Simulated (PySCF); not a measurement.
Structure problem from calculated spectra and properties.

Formula: C5H9NO.

* Polarisability: 73.9 au [PBE0/def2-SVPD]
* Rotational structure: rotational constants A, B, C: 8.740, 1.157, 1.105 GHz [GFN2-xTB]
* 1H NMR: chemical shifts (computed TMS as zero) by class: 8.22 (1 H), 6.33 (1 H), 5.56 (1 H), 5.49 (1 H), 4.90 (1 H), 3.60 (2 H), 2.18 (2 H) ppm [GIAO PBE0/pcSseg-1]
* UV, first state: lowest singlet excitation: 5.82 eV (213 nm, f = 0.001) [TDDFT PBE0/def2-SVPD]
* 13C NMR: chemical shifts (computed TMS as zero) by class: 160.0 (1 C), 145.5 (1 C), 124.4 (1 C), 41.7 (1 C), 41.5 (1 C) ppm [GIAO PBE0/pcSseg-1]
* Dipole: 3.73 D [PBE0/def2-SVPD]

Gas-phase values; electronic properties from PySCF, density fitting. Levels stand in brackets. NMR shifts are as computed; neighbouring signals can stand in another order in a measured spectrum. Geometry: GFN2-xTB, one conformer, isolated molecule. NMR values are class means; diastereotopic atoms form classes of their own.

Q: Propose a structure and show how it fits.

A: Numbering: `[CH2:1]=[CH:2][CH2:3][CH2:4][NH:5][CH:6]=[O:7]`. Its formula, C5H9NO, gives 2 degrees of unsaturation: 0 rings and 2 π bonds in the structure found. 5 carbons fall into 5 classes; from least to most shielded: amide carbonyl carbon [C6] (160.0 ppm), alkene CH carbon [C2] (145.5 ppm), terminal =CH2 carbon [C1] (124.4 ppm), allylic carbon [C3] (41.7 ppm), sp3 carbon bound to nitrogen [C4] (41.5 ppm). Hydrogen classes from least to most shielded: 1 H on an amide carbonyl carbon, C6 (8.22 ppm), 1 H on an alkene CH carbon, C2 (6.33 ppm), 1 H on a terminal =CH2 carbon, C1 (5.56 ppm), 1 H on a terminal =CH2 carbon, C1 (5.49 ppm), 1 H on an amide nitrogen, N5 (4.90 ppm), 2 H on an sp3 carbon bound to nitrogen, C4 (3.60 ppm, a mean of values up to 2.3 ppm apart in this geometry), 2 H on an allylic carbon, C3 (2.18 ppm). The optimised geometry has point group C1 and is an asymmetric top. Structure: `C=CCCNC=O`. Computed isomers that give other values at the same levels: `CN1CCCC1=O` (13C chemical shifts (computed TMS as zero) by class: 173.9 (1 C), 51.7 (1 C), 33.3 (1 C), 30.0 (1 C), 21.5 (1 C) ppm); `[H]/N=C1\C[C@@H](C)[C@H]1O` (13C chemical shifts (computed TMS as zero) by class: 188.8 (1 C), 80.1 (1 C), 41.0 (1 C), 30.2 (1 C), 14.7 (1 C) ppm); `CNC(=O)C1CC1` (13C chemical shifts (computed TMS as zero) by class: 174.1 (1 C), 26.6 (1 C), 17.4 (1 C), 9.4 (2 C) ppm). The assignments are read from this structure; whether some other isomer fits the data as well wasn't checked.

Shape of the structure used: `[CH2:1]=[CH:2][CH2:3][CH2:4][NH:5][CH:6]=[O:7]`: C1–C2–C3–C4 -110°, C2–C3–C4–N5 -65°, C3–C4–N5–C6 -105°, C4–N5–C6–O7 -3°.

Wall times with 16 atoms in the input: PBE0/pcSseg-1 NMR shielding (4 runs), 15 to 34 s each; TDDFT PBE0/def2-SVPD, 29 s. They ran on one thread of Arm Neoverse N1 or Arm Neoverse V2 (where recorded). The times give a sense of scale, and aren't a controlled comparison. Some hosts were shared with other jobs, which can slow a run.
